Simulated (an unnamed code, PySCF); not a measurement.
Reaction R1 → 2 P1, each structure at its B3LYP-D3(BJ)/def2-TZVP stationary point, reached from a drawn start (curvature not checked).
P1: BCl2 (SMILES Cl[B]Cl), charge 0, multiplicity 2.
R1, B2Cl4 (SMILES ClB(Cl)B(Cl)Cl) (charge 0, multiplicity 1, Z-matrix in Å and degrees):
```
B
B 1 1.7108
Cl 1 1.7473 2 120.62
Cl 2 1.7473 1 120.62 3 0.00
Cl 2 1.7473 1 120.62 3 180.00
Cl 1 1.7473 2 120.62 4 -180.00
```

P less R. No zero-point or thermal terms; singlets are restricted closed shells; open shells are unrestricted. One arrangement of each flexible species, with no search for the lowest. B2Cl4 is planar here, whereas the free molecule's minimum is staggered (the two BCl2 halves at right angles), so the energies to split it from that minimum would be somewhat higher.

Cores are frozen in the correlated methods.

Programs: unnamed code (Gaussian basis) for Hartree–Fock, density functionals and correlated methods; PySCF for the D3/D4 terms. No computed number here is a measurement.

Total energies in hartree:

| structure | PBE/def2-TZVPP | B3LYP-D3(BJ)/def2-TZVPP | CCSD(T)/cc-pV(Q+d)Z |
|---|---|---|---|
| P1 | -944.873530 | -945.323057 | -944.308315 |
| R1 | -1889.896837 | -1890.800387 | -1888.775614 |

Problem. Work out the reaction energy at each level in eV (1 hartree = 27.21139 eV), and say how far PBE/def2-TZVPP lies from CCSD(T)/cc-pV(Q+d)Z.

Solution. 
- PBE/def2-TZVPP: 2 × (-944.873530) − (-1889.896837) = 0.149777 hartree = 4.076 eV
- B3LYP-D3(BJ)/def2-TZVPP: 2 × (-945.323057) − (-1890.800387) = 0.154273 hartree = 4.198 eV
- CCSD(T)/cc-pV(Q+d)Z: 2 × (-944.308315) − (-1888.775614) = 0.158984 hartree = 4.326 eV
PBE/def2-TZVPP less CCSD(T)/cc-pV(Q+d)Z: -0.250 eV. CCSD(T)/cc-pV(Q+d)Z is the level counted from, the highest shown, and no exact or measured value.

The unnamed code is an electronic-structure program.
